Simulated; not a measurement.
Reactions of C2H3AlO (`C#[C][AlH][OH]`).

Computed with an electronic-structure code on PBE0-D4/def2-TZVP structures; ΔE is electronic, products minus reactants. CBS: MP2 limit from def2 TZ/QZ plus the TZ coupled-cluster correction, frozen cores. This one scheme is used for every species. Scalar relativity is left out up to krypton. Each species was taken in one conformer, which may not be the lowest.

Q: Order these by ΔE at CCSD(T)/CBS, lowest first. (An estimate is asked.)
A. `C#[C][AlH][OH]` + `CC` → `C[CH2][AlH][OH]` + `C#C`
B. `C#[C][AlH][OH]` + `CC(N)=O` → `C#CNC(C)=O` + `[OH][AlH2]`
C. `C#[C][AlH][OH]` + `C=COCCCC` → `C=C[O][AlH][OH]` + `C#CCCCC`
D. `C#[C][AlH][OH]` + NH₃ → `[NH2][AlH][OH]` + `C#C`
E. `C#[C][AlH][OH]` + `BO` → `B[O][AlH][OH]` + `C#C`
F. `C#[C][AlH][OH]` + `C#[C][Zn][F]` → `[OH][AlH][Zn][F]` + `C#CC#C`
G. `C#[C][AlH][OH]` + `[Cl][AlH][Cl]` → `C#[C][Al]([Cl])[Cl]` + `[OH][AlH2]`

A: C (-1.25 eV), E (-0.76 eV), D (-0.28 eV), G (+0.08 eV), F (+0.61 eV), A (+0.84 eV), B (+1.42 eV).

Largest T1 diagnostic: 0.017, for `C#[C][Zn][F]`.

Wall times of runs on species here: PBE0-D4/def2-TZVP vibrational analysis (16 runs), 6 s to 2.4 min each. They ran on 2 to 4 threads of various AMD EPYC, Arm Neoverse and Intel Xeon processors (where recorded), plus one NVIDIA H100 GPU for one of the runs. Some shared hosts and GPUs; development build.
